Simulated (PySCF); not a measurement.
Ga(H)(Cl)2(SH2) (Cl₂GaH₃S), SMILES S.[Cl][GaH][Cl] (of its parts, which are bonded in the computed structure), neutral, multiplicity 1. The structure is a stationary point at PBE-D3(BJ)/def2-SVP. The structure was generated by enumeration; whether it is a known compound was not checked.

Method: PySCF 2.14.0 with PBE-D3(BJ)/def2-SVP.

Harmonic wavenumbers (cm⁻¹): 82, 115, 129, 140, 176, 361, 379, 407, 449, 528, 589, 1139, 1974, 2584, 2605. Rotational constants (GHz): 1.882, 1.750, 1.112; symmetry number 1.

Q: Work out the zero-point energy and the ideal-gas rigid-rotor harmonic-oscillator thermochemistry at 298.15 K and 1 atm.

A: ZPE = ½ Σ hcν = ½ × 11657 cm⁻¹ = 69.73 kJ/mol. H − E(el) = 92.91 kJ/mol. Entropy in J/(mol K): translation 173.21, rotation 120.77, vibration 84.39, total 378.36. G − E(el) = -19.89 kJ/mol. Cp = 108.57 J/(mol K). Modes under 150 cm⁻¹ make the vibrational entropy uncertain.
